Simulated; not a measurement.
**From B to In: the HOMO–LUMO gap**

Gas-phase molecules, one atom swapped for its congeners: C2H10BN `[BH3-][NH+](C)C`; C2H10AlN `C[NH+](C)[AlH3-]`; C2H10GaN `C[NH+](C)[GaH3-]`; C2H10InN `C[NH+](C)[InH3-]`. All are singlets with charge 0.

Shapes, held fixed at every level: PBE0-D4/def2-TZVP. Programs: an electronic-structure code. Values in eV.

```json
{"level": "r2SCAN-D4/def2-TZVPP", "C2H10BN": "6.93", "C2H10AlN": "6.26", "C2H10GaN": "6.41", "C2H10InN": "5.94"}
{"level": "B3LYP-D4/def2-TZVPP", "C2H10BN": "7.64", "C2H10AlN": "7.03", "C2H10GaN": "7.16", "C2H10InN": "6.68"}
{"level": "BHLYP-D4/def2-TZVPP", "C2H10BN": "10.12", "C2H10AlN": "9.39", "C2H10GaN": "9.51", "C2H10InN": "8.85"}
{"level": "PBE0-D4/def2-TZVPP", "C2H10BN": "8.15", "C2H10AlN": "7.49", "C2H10GaN": "7.64", "C2H10InN": "7.11"}
{"level": "wB97X-V/def2-TZVPP", "C2H10BN": "12.55", "C2H10AlN": "11.83", "C2H10GaN": "11.96", "C2H10InN": "11.17"}
{"level": "wB97M-V/def2-TZVPP", "C2H10BN": "11.94", "C2H10AlN": "11.21", "C2H10GaN": "11.39", "C2H10InN": "10.58"}
```

At wB97M-V/def2-TZVPP the HOMO–LUMO gap isn't monotonic: it is largest for B and smallest for In (11.94 and 10.58 eV). Every level shows the same order. For atoms past krypton def2 sets carry core potentials with scalar relativity. Relativity is left out for Ga. Orbital gaps aren't excitation energies, and the LUMO depends on the basis.

Time and hardware: 24 timed runs behind this (inputs of 14 atoms) took 2.3 to 24 s of wall time each (median 6.3 s), on 4 threads of Arm Neoverse V1 or Arm Neoverse V2 (where recorded). Of these: PBE0-D4/def2-TZVPP single point (4 runs), 2.3 to 6 s each; wB97M-V/def2-TZVPP single point (4 runs), 10 to 24 s each. Each time covers all that its run computed. Some hosts were shared with other jobs. The program was a development build.
